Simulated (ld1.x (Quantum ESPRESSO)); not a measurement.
## PBE PAW dataset for plutonium, scalar-relativistic all-electron reference.

```json
{
  "Element": "plutonium",
  "Generator": "ld1.x (Quantum ESPRESSO) 7.5",
  "Type": "PAW",
  "Functional": "PBE",
  "Relativity": "scalar-relativistic",
  "Frozen core": "[Xe] 4f14 5d10",
  "Valence charge": "16",
  "Reference configuration": "5f6 6s2 6p6 6d0 7s2 7p0",
  "Partial waves": "6s (bound): rcut 2.05, rcutus 2.15 bohr; 7s (bound): rcut 2.05, rcutus 2.15 bohr; 6p (bound): rcut 2.30, rcutus 2.55 bohr; 7p (bound, empty): rcut 2.30, rcutus 2.55 bohr; 6d (bound, empty): rcut 3.65, rcutus 4.25 bohr; 6d channel at 0.45 Ry: rcut 3.65, rcutus 4.25 bohr; 5f (bound): rcut 1.60, rcutus 1.80 bohr; 5f channel at 3.1 Ry: rcut 1.60, rcutus 1.80 bohr",
  "Local potential": "all-electron potential smoothed inside 1.98 bohr (lloc = -1)",
  "Core correction": "Bessel-smoothed model core, default radius (core density twice the valence density)",
  "Augmentation charge": "PSQ, inside the norm-conserving radii"
}
```

All-electron outer shells of the reference configuration (PBE, scalar-relativistic, ld1.x):

| shell | level (eV) | outermost node (bohr) | outermost maximum (bohr) |
| --- | --- | --- | --- |
| 5p | -223.00 | 0.39 | 0.67 |
| 5d | -105.97 | 0.41 | 0.76 |
| 6s | -49.01 | 0.75 | 1.29 |
| 6p | -22.38 | 0.85 | 1.56 |
| 7s | -3.85 | 1.69 | 3.47 |
| 5f | -1.97 | 0.42 | 0.99 |
| 6d | -1.32 | 1.03 | 2.48 |
| 7p | -0.96 | 2.19 | 5.18 |

Problem. Does the generator finish with these settings?

Solution. Yes, a potential is produced and its reference levels are reproduced.

Problem. Is the overlap operator S = 1 + Σ q|β⟩⟨β| positive definite (Bessel basis up to 400 Ry)?

Solution. No: its lowest eigenvalue is -1.670, in the d channel, so the generalised eigenproblem breaks down once the basis is large enough.

Its largest configuration-test error is -15 meV (5f6 6s2 6p6 6d0 7s0 7p0). Test run stopped at test 3 of 7 (negative rho).

The ghost test of this file was not conclusive. Its overlap operator is not positive definite in a basis up to 400 Ry (lowest eigenvalue d -1.67), so the file is unfit for use: the generalised eigenproblem breaks down once the basis is large enough, and its test numbers describe a broken file.

Run time: the run behind this took 2.2 s on one thread (processor not recorded).
